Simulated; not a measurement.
Neutral darmstadtium, configuration [Rn] 5f14 6d9 7d1 (a chosen configuration; the ground configuration is not known). Method: non-relativistic Kohn-Sham, exchange-only r2SCAN, spin-polarised, spherical densities, point nucleus; open shells are filled with parallel spins first (spin-orbit coupling, left out, can overturn this in heavy ions); meta-GGA in the generalised Kohn-Sham scheme; relativity is left out, which matters for an element this heavy; computed with a radial shooting solver on a logarithmic mesh with Libxc functionals.

Local quantities along the radius. ELF = 1/(1 + alpha^2) is the electron localisation function; alpha = (tau - tau_W)/tau_unif compares the Pauli kinetic energy density with that of the uniform gas (summed over spins).

```
   r/bohr * ELF (the largest magnitude, 0.999, reaches the edge; | marks zero)
0.0005508 |                                                      *
0.0006567 |                                                      *
0.0007894 |                                                      *
0.0009413 |                                                      *
 0.001131 |                                                      *
 0.001349 |                                                      *
 0.001622 |                                                      *
 0.001934 |                                                      *
 0.002325 |                                                      *
 0.002772 |                                                      *
 0.003332 |                                                      *
 0.003973 |                                                      *
 0.004776 |                                                      *
 0.005695 |                                                     *
 0.006845 |                                                     *
 0.008162 |                                                   *
 0.009811 |                                                *
   0.0117 |                                         *
  0.01406 |                              *
  0.01677 |                     *
  0.02016 |                  *
  0.02404 |                     *
  0.02889 |                             *
  0.03445 |                                    *
  0.04141 |                                     *
  0.04938 |                                *
  0.05936 |                        *
  0.07078 |                     *
  0.08508 |                           *
   0.1014 |                                  *
   0.1219 |                                 *
   0.1454 |                        *
   0.1748 |                   *
   0.2084 |                             *
   0.2505 |                                      *
   0.2987 |                                  *
   0.3591 |                *
   0.4282 |               *
   0.5147 |                                  *
   0.6137 |                                      *
   0.7377 |                             *
   0.8797 |                  *
    1.057 |                     *
    1.261 |                                *
    1.516 |                                    *
    1.807 |                                *
    2.172 |                      *
     2.59 |            *
    3.114 |    *
    3.713 | *
    4.463 *
    5.322 *
    6.397 |*
    7.628 | *
    9.169 |  *
    10.93 |   *
    13.14 |   *
    15.67 |  *
    18.84 |*
    22.46 *
       27 *
    32.19 *
```

On this mesh the ELF has minima near r = 0.020, 0.071, 0.17, 0.43, 0.88, 5.3 bohr, which separate the shells, and maxima near 0.041 (0.69), 0.10 (0.63), 0.25 (0.70), 0.61 (0.71), 1.5 (0.67).

Self-consistent cycle (total energy in hartree, residual of the potential): 1: -39221.97913, 8e+00; 2: -39222.97121, 5e+00; 3: -39223.39013, 5e-01; 4: -39223.40870, 1e-01; 5: -39223.40997, 2e-02; 6: -39223.41003, 1e-02; 7: -39223.41007, 3e-03; 8: -39223.41007, 2e-03; 9: -39223.41007, 2e-03; 10: -39223.41007, 9e-04; 11: -39223.41007, 8e-04; 12: -39223.41007, 1e-04; 13: -39223.41007, 1e-04; 14: -39223.41007, 1e-04; 15: -39223.41007, 8e-05; 16: -39223.41007, 7e-05; 17: -39223.41007, 2e-05; 18: -39223.41007, 3e-06.

The run behind this needed 0.47 s of wall time on one thread (processor not recorded).
